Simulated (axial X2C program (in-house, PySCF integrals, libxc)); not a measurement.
## BkNC⁺: the levels of the configuration f9 s0

Calculated with an axial X2C code built on PySCF integrals: two-component X2C with atomic mean-field Coulomb and Gaunt terms, basis Bk dyall-v3z, N dyall-v3z, C dyall-v3z (cores contracted in-house). Orbitals come from Hartree–Fock averaged over the configuration Bk f9 s0; CI then distributes these electrons over the f, s shells of Bk.

Bk–N–C held linear, bonds 2.227 and 1.170 Å (the second held) (near the minimum of the configuration average).

Lowest levels of this model:

```csv
Ω,energy (cm⁻¹),g∥,configuration
15/2,0,19.57,100% f9
13/2,480,16.83,100% f9
11/2,885,14.16,100% f9
9/2,1200,11.55,100% f9
7/2,1422,8.98,100% f9
5/2,1562,6.43,100% f9
3/2,1640,3.87,100% f9
1/2,1673,1.29,100% f9
13/2,6166,16.55,100% f9
11/2,6524,13.64,100% f9
9/2,6844,11.02,100% f9
7/2,7091,8.68,100% f9
5/2,7257,6.39,100% f9
3/2,7360,3.94,100% f9
1/2,7411,1.33,100% f9
11/2,8009,14.28,100% f9
9/2,8123,11.51,100% f9
7/2,8241,8.75,100% f9
5/2,8427,6.05,100% f9
3/2,8628,3.56,100% f9
1/2,8772,1.19,100% f9
1/2,9272,1.15,100% f9
3/2,9396,3.56,100% f9
5/2,9547,6.14,100% f9
7/2,9656,8.83,100% f9
9/2,9678,11.68,100% f9
11/2,10998,15.02,100% f9
15/2,16822,16.52,100% f9
13/2,17186,14.36,100% f9
```

g∥ is the magnitude of 2⟨Lz + ge Sz⟩ for the +Ω component.

Problem. From Ω and g∥ of the lowest level, whose 2⟨Lz + ge Sz⟩ is positive, find ⟨Sz⟩ and ⟨Lz⟩ (ge = 2.0023).

Solution. Ω = ⟨Lz⟩ + ⟨Sz⟩ = 15/2 and ⟨Lz⟩ + ge⟨Sz⟩ = 9.785, so ⟨Sz⟩ = 2.28 and ⟨Lz⟩ = 5.22.

Occupations of the active spinors in the lowest level by ω, shell by shell in order of energy: -7/2: 0.00; -5/2: 0.97 0.03; -3/2: 0.91 0.09; -1/2: 0.82 0.18 0.00; 1/2: 0.66 0.34 0.00; 3/2: 1.00 1.00; 5/2: 1.00 1.00; 7/2: 1.00. The leading determinant has weight 0.50 among 208.

This point took 8.3 s on 1 thread of Arm Neoverse N1, on a shared host.

Dynamic correlation is missing, so gaps between terms are too wide and other configurations may lie lower; the lowest level listed is that of this model, not necessarily the ground state. At most 4 roots were kept for each Ω > 0 (twice that for Ω = 0) within 2.2 eV of the lowest, so higher up levels can be missing between those listed; levels with Ω > 0 are doubly degenerate and listed once, Ω = 0 levels singly. States that fill the shells left empty in the average are placed too high. The molecule was held linear; bending was not examined.
